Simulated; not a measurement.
A nudged elastic band was laid between two geometries of C3H11NSi2 (17 atoms, charge 0, multiplicity 1).

Level of theory: RKS PBE-D4/STO-3G.

- movable images: 7
- climbing image: yes
- spring: 5.0 eV/Å²
- optimiser: quadratic models (default)
- start path: IDPP
- force threshold: 0.05 eV/Å
- iteration limit: 34
- end points: relaxed

Initial state:

```xyz
17
Properties=species:S:1:pos:R:3
N -0.307 -2.642 0.707
C 0.374 -1.293 0.833
C 0.780 -0.474 -0.482
C 0.407 0.991 0.005
Si -0.355 2.129 -1.281
Si -0.627 0.225 1.399
H -1.044 -2.492 -0.057
H 0.405 -3.246 0.178
H 1.275 -1.442 1.465
H 0.128 -0.791 -1.324
H 1.834 -0.601 -0.805
H 1.311 1.464 0.431
H -0.780 3.378 -0.666
H -1.518 1.489 -1.878
H 0.594 2.438 -2.342
H -2.051 0.136 1.100
H -0.446 0.729 2.757
```

Final state:

```xyz
17
Properties=species:S:1:pos:R:3
N 0.256 -2.731 0.257
C 0.532 -1.310 0.711
C 0.945 -0.193 -0.359
C 0.133 1.037 0.230
Si -0.642 2.203 -1.023
Si -0.909 -0.184 1.241
H -0.343 -2.611 -0.624
H 1.183 -3.052 -0.177
H 1.311 -1.367 1.500
H 0.555 -0.483 -1.358
H 2.037 -0.023 -0.461
H 0.795 1.607 0.908
H 0.378 2.907 -1.788
H -1.475 3.190 -0.350
H -1.473 1.449 -1.949
H -2.184 -0.528 0.623
H -1.116 0.087 2.661
```

(1) Which bonds break or form, and what moves?

(2) What energy profile does the band end with?

(3) What is the geometry of the highest image?

(4) What are the harmonic wavenumbers there?

## Answers

(1) No bond is made or broken. The dihedral Si6–C4–Si5–H13 goes from 67 to -172°. The two ends are copies of one structure, up to a mirror image or an exchange of like atoms.

(2) The forces met the threshold. The highest image is number 4 of 0 to 8, 0.060 eV above the ends, which have the same energy within 2 meV. A vibrational analysis at the climbing image gives one clearly imaginary mode, 116i cm⁻¹: a first-order saddle point. Limits of this set-up: minimal basis.

| image | path coordinate (Å) | energy (eV) | dihedral Si6–C4–Si5–H13 (°) |
| --- | --- | --- | --- |
| 0 | 0.00 | 0.000 | 67 |
| 1 | 0.58 | 0.008 | 82 |
| 2 | 1.16 | 0.029 | 97 |
| 3 | 1.74 | 0.050 | 112 |
| 4 | 2.32 | 0.060 | 127 |
| 5 | 2.90 | 0.052 | 142 |
| 6 | 3.47 | 0.031 | 157 |
| 7 | 4.05 | 0.009 | 172 |
| 8 | 4.62 | 0.000 | -172 |

(3) 
```xyz
17
Properties=species:S:1:pos:R:3:forces:R:3
N 0.172 -2.731 0.396 0.00 0.00 0.00
C 0.505 -1.298 0.765 0.00 0.00 -0.01
C 0.923 -0.254 -0.375 0.00 0.00 0.00
C 0.168 1.033 0.167 0.00 -0.02 0.03
Si -0.589 2.193 -1.114 -0.01 0.02 -0.01
Si -0.886 -0.099 1.268 0.01 0.01 -0.01
H -0.446 -2.639 -0.475 0.00 0.00 0.00
H 1.077 -3.106 -0.042 0.00 0.00 0.00
H 1.304 -1.338 1.536 0.00 0.00 0.00
H 0.498 -0.584 -1.348 0.00 0.00 0.00
H 2.017 -0.126 -0.513 0.00 0.00 0.00
H 0.871 1.601 0.804 0.00 0.00 -0.01
H -0.116 3.557 -0.927 0.00 0.00 0.00
H -2.042 2.205 -1.012 0.00 0.00 0.00
H -0.242 1.765 -2.462 0.01 -0.01 0.01
H -2.185 -0.435 0.698 0.00 0.00 0.00
H -1.047 0.255 2.674 0.00 0.00 0.00
```

(4) 116i, 68, 186, 249, 286, 330, 379, 456, 588, 597, 664, 710, 740, 801, 830, 915, 961, 969, 1022, 1048, 1071, 1080, 1091, 1100, 1140, 1189, 1229, 1270, 1345, 1363, 1385, 1492, 1631, 1819, 2570, 2579, 2621, 2632, 2636, 3243, 3295, 3305, 3342, 3362, 3529 cm⁻¹.

The run took 2.1 min on 1 thread of Arm Neoverse V2, on a shared host, peak memory 0.11 GiB.
